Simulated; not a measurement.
The numbers below are computed, except where a source is named.
All-electron atom: the oxygen ion O4+ in [He] 2s1 3d1 (not the ground configuration).

Code: a radial shooting solver on a logarithmic mesh with Libxc functionals. Model: scalar-relativistic Kohn-Sham, r2SCAN, spin-polarised, spherical densities, finite nucleus; open shells are filled with parallel spins first; meta-GGA in the generalised Kohn-Sham scheme; Fermi nuclear charge, rms radius 2.6991 fm.

Energy parts (Ry):
part                      energy
total                 -131.40137
kinetic                131.46178
electron-nucleus      -281.07961
Hartree                 29.57902
exchange-correlation   -11.36257

Orbitals (lengths in bohr, moments of r in powers of bohr; r(max) is where P^2 peaks; r(90%) holds 90 % of the orbital's charge):
| orbital | occ. | eigenvalue (Ry) | <1/r> | r(max) | r(90%) | <r^2> |
|---|---|---|---|---|---|---|
| 1s up | 1 | -47.43564 | 7.690 | 0.1287 | 0.353 | 0.05248 |
| 1s down | 1 | -47.33376 | 7.677 | 0.1290 | 0.353 | 0.05253 |
| 2s up | 1 | -8.44273 | 1.610 | 0.7685 | 1.39 | 0.9581 |
| 2p up | 0 | -7.37515 | 1.527 | 0.6625 | 1.34 | 0.8349 |
| 3s up | 0 | -2.96831 | 0.6236 | 2.139 | 3.29 | 5.889 |
| 3d up | 1 | -2.50201 | 0.5905 | 1.696 | 3.04 | 4.604 |
| 4d up | 0 | -1.25520 | 0.3176 | 4.161 | 6.08 | 20.09 |
| 4f up | 0 | -1.20541 | 0.3072 | 3.242 | 5.35 | 15.12 |

The highest occupied level is 3d up at -34.042 eV. The configuration is held as typed, so some empty levels lie below it. The spin density at the nucleus is 13.87 e/bohr^3 (1s 0.63, 2s 13.24). Spin moment in Bohr magnetons: 2. Summed over all electrons, <r^2> = 5.667 bohr^2, which gives a Langevin (diamagnetic) susceptibility term of -4.49 x 10^-6 cm^3/mol.

Cost: the run behind this took 0.1 s on one thread (processor not recorded).
